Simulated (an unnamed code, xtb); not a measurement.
## Isomers of C3H9BN2Si in order of energy

3 gas-phase structures of C3H9BN2Si, from a drawn sample of its isomers (lower ones may exist). Each was relaxed with GFN2-xTB; where two conformers were screened, the lower at r2SCAN-D4/def2-SVP is listed:

A. `CB(C)N[SiH2]C#N`, a singlet
B. `BN[SiH2]NC1C=C1`, a singlet
C. `BN[Si@H](N)C#CC`, a singlet

Task: Which do you expect lowest at r2SCAN-D4/def2-SVP, and how would the others follow?

Result: Calculated order at r2SCAN-D4/def2-SVP: A (0.0), C (24.3), B (64.2) kcal/mol.

Energies above the lowest of each column, in kcal/mol; the last columns are at B3LYP-D3(BJ)/def2-SVP geometries:

| structure | GFN2-xTB | HF/STO-3G | r2SCAN-D4/def2-SVP | B3LYP-D3(BJ)/def2-SVP | CCSD(T)/def2-SVP + ΔMP2/def2-TZVPP |
| --- | --- | --- | --- | --- | --- |
| A | 2.8 | 0.0 | 0.0 | 0.0 | 0.0 |
| C | 0.0 | 49.5 | 24.3 | 23.7 | 20.4 |
| B | 17.7 | 98.0 | 64.2 | 63.4 | 67.4 |

CCSD(T)/def2-SVP + ΔMP2/def2-TZVPP puts A lowest; GFN2-xTB picks C. Flexible structures stand in one conformer each, not always the lowest. C keeps a small imaginary mode. The ΔMP2 step shifts differences by up to 7.3 kcal/mol, which makes them less sure. ΔMP2 is the change of the MP2 energy from the smaller to the larger basis.

Programs: unnamed code, xtb 6.7.1.

Wall times with 16 atoms in the input: unnamed code (15 runs), 0.18 to 67 s each. They ran on 4 threads of Arm Neoverse V1. The hosts were shared with other jobs. The unnamed code was a development build.
